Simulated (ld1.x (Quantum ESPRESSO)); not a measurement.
fermium (Fm): one change to a TM potential, before and after

* Element: fermium
* Generator: ld1.x (Quantum ESPRESSO) 7.5
* Type: norm-conserving Troullier–Martins (Kleinman–Bylander form)
* Functional: LDA (PZ)
* Relativity: scalar-relativistic
* Frozen core: [Xe] 4f14 5d10 6s2
* Valence charge: 20
* Reference configuration: 5f12 6p6 6d0 7s2 7p0
* Partial waves: 6p (bound): rc 1.40 bohr; 6d (bound, empty): rc 3.50 bohr; 5f (bound): rc 1.50 bohr; 7s (bound): rc 2.30 bohr
* Local potential: the s channel
* Core correction: none

Change: reference 5f12 6p6 6d0 7s1 7p0.

Cutoffs: the cutoffs (Ry, on a coarse ladder) from which the occupation-weighted sum of valence levels, in a spherical-Bessel basis at the reference potential, stays within 10 and 1 mRy of its value at 400 Ry; they do not see the model core or the augmentation charge, which bear on the density cutoff. Errors are all-electron minus pseudo energies relative to the spin-unpolarised reference configuration.

Question: What does the change do?

Answer: The potential gets neither clearly harder nor softer (140 Ry and 230 Ry → 140 Ry and 230 Ry); the f channel sets the loose cutoff, while the largest relative change is in s, which becomes harder; neither file shows a bound ghost at the reference potential, the only one tested.

| quantity | base | changed |
| --- | --- | --- |
| cutoff, loose | 140 Ry | 140 Ry |
| cutoff, tight | 230 Ry | 230 Ry |
| loose cutoff by channel (10 mRy a level) | p 35 Ry, f 120 Ry, s 10 Ry | p 35 Ry, f 120 Ry, s 12 Ry |
| bound ghosts | none | none |
| largest error over its own tests, meV | -487 | -2169 |
| s: phases at 3.81 bohr within 0.05 rad from the reference energy up to (Ry; the scan ends near 5) | 0.6 | 0.2 |
| p: phases at 3.81 bohr within 0.05 rad from the reference energy up to (Ry; the scan ends near 5) | -0.2 | -0.7 |
| d: phases at 3.81 bohr within 0.05 rad from the reference energy up to (Ry; the scan ends near 5) | 1.2 | 0.8 |
| f: phases at 3.81 bohr within 0.05 rad from the reference energy up to (Ry; the scan ends near 5) | 0.5 | 0.1 |

Changed file: These tests converged, but a pseudo level misses the all-electron one widely, so the file describes the atom poorly there or has found another state: 5f10 6p6 6d0 7s0 7p0: empty 7s by 4.0 eV (a node warning on the way).

Timing: of two timed runs behind this, the shorter needed 4.2 s of wall time and the longer 4.4 s, on one thread (processor not recorded).
